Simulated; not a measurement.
Reactions of H5HfNO3 (`[NH2][Hf]([OH])([OH])[OH]`).

Isolated molecules relaxed with PBE0-D4/def2-TZVP; ΔE leaves out vibrations. CBS: MP2 limit from def2 TZ/QZ plus the TZ coupled-cluster correction, frozen cores. This one scheme is used for every species. DFT in def2-TZVPP. def2 core potentials past Kr. For Br, Ge, Hf, I outer-core shells are correlated without core-valence functions, which leaves a few kJ/mol of doubt a bond. Scalar relativity is left out up to krypton. Each species was taken in one conformer, which may not be the lowest.

| reaction | CCSD(T)/CBS(def2) (eV) |
| --- | --- |
| `[NH2][Hf]([OH])([OH])[OH]` + HCl → `[OH][Hf]([OH])([OH])[Cl]` + NH₃ | -1.18 |
| `[NH2][Hf]([OH])([OH])[OH]` + CH₃OH → `C[O][Hf]([NH2])([OH])[OH]` + H₂O | ? |
| `[NH2][Hf]([OH])([OH])[OH]` + H–F → `[NH2][Hf]([OH])([OH])[F]` + H₂O | -0.57 |
| `[NH2][Hf]([OH])([OH])[OH]` + H₂S → `[OH][Hf]([OH])([OH])[SH]` + NH₃ | -0.44 |
| `[NH2][Hf]([OH])([OH])[OH]` + `F[CH]([GeH3])Br` → `[OH][Hf]([OH])([OH])[Br]` + `N[CH](F)[GeH3]` | ? |
| `[NH2][Hf]([OH])([OH])[OH]` + NH₃ → `[NH2][Hf]([NH2])([OH])[OH]` + H₂O | 0.66 |
| `[NH2][Hf]([OH])([OH])[OH]` + HI → `[OH][Hf]([OH])([OH])[I]` + NH₃ | -1.12 |
| `[NH2][Hf]([OH])([OH])[OH]` + H₂O → `[OH][Hf]([OH])([OH])[OH]` + NH₃ | -0.67 |
| `[NH2][Hf]([OH])([OH])[OH]` + `SBS` → `[OH][Hf]([OH])([OH])[SH]` + `NBS` | -0.81 |
| `[NH2][Hf]([OH])([OH])[OH]` + HBr → `[OH][Hf]([OH])([OH])[Br]` + NH₃ | ? |

Fill in the missing values. (Best estimate.)

Computed: `[NH2][Hf]([OH])([OH])[OH]` + CH₃OH → `C[O][Hf]([NH2])([OH])[OH]` + H₂O: -0.11 eV; `[NH2][Hf]([OH])([OH])[OH]` + `F[CH]([GeH3])Br` → `[OH][Hf]([OH])([OH])[Br]` + `N[CH](F)[GeH3]`: -1.36 eV; `[NH2][Hf]([OH])([OH])[OH]` + HBr → `[OH][Hf]([OH])([OH])[Br]` + NH₃: -1.21 eV.

Largest T1 diagnostic: 0.015, for `[OH][Hf]([OH])([OH])[SH]`.

Wall times of runs on species here (2 to 13 atoms): PBE0-D4/def2-TZVPP single point (21 runs), 0.15 to 4.5 s each on 2 to 4 threads, plus one NVIDIA H100 GPU for one of the runs; PBE0-D4/def2-TZVP vibrational analysis (18 runs), 0.8 s to 2.5 min each on 2 to 4 threads, plus one NVIDIA H100 GPU for one of the runs. They ran on various AMD EPYC, Arm Neoverse and Intel Xeon processors (where recorded). Some hosts and some GPUs were shared, so the times are rough. The program was a development build.
